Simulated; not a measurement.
Values are calculated unless marked as measured or tabulated.
Question: Cf4+, configuration [Rn] 5f7.75 6d0.25 (fractional occupations, a model configuration). Code: a radial shooting solver on a logarithmic mesh with Libxc functionals. Model: scalar-relativistic Kohn-Sham, LDA (Slater exchange, Perdew-Wang correlation), spin-polarised, spherical densities, finite nucleus; open shells are filled with parallel spins first (spin-orbit coupling, left out, can overturn this in heavy ions); Fermi nuclear charge, rms radius 5.84 fm (estimated from 0.836 A^(1/3) + 0.57 fm). Some entries of the table are withheld. Estimate them.

orbital,occ.,eigenvalue (eV),<r> (bohr)
1s down,1,-135436.9,0.01241
1s up,1,-135436.9,0.01241
2s up,1,-25999.21,0.05202
2s down,1,-25999.15,0.05202
2p up,3,-21112.49,0.04937
2p down,3,-21112.43,0.04937
3s up,1,-6732.372,0.1344
3s down,1,-6731.490,0.1344
3p up,3,-5395.486,0.1401
3p down,3,-5394.564,0.1401
3d up,5,-4342.684,0.1279
3d down,5,-4341.930,0.1278
4s up,1,-1812.113,0.2891
4s down,1,-1811.461,0.2891
4p up,3,-1376.303,0.3142
4p down,3,-1375.695,0.3142
4d up,5,-975.8898,0.3249
4d down,5,-975.2186,0.3248
4f up,7,-565.6523,0.3157
4f down,7,-564.7223,0.3156
5s up,1,-452.1256,0.5891
5s down,1,-449.3305,0.5879
5p up,3,-312.8205,0.6662
5p down,3,-309.3911,0.6647
5d up,5,-176.7758,0.7693
5d down,5,-172.8852,0.7679
6s up,1,(1),1.263
6s down,1,(2),1.273
6p up,3,-67.5945,1.537
6p down,3,-65.0855,1.558
5f up,7,-51.9510,1.067
5f down,0.75,-48.1644,1.084
6d up,0.25,-36.1453,2.105
6d down,0,-34.7734,2.153

Answer: 
(1) 6s up eigenvalue (eV): -102.6637
(2) 6s down eigenvalue (eV): -99.2988

The run behind this took 0.39 s on one thread (processor not recorded).
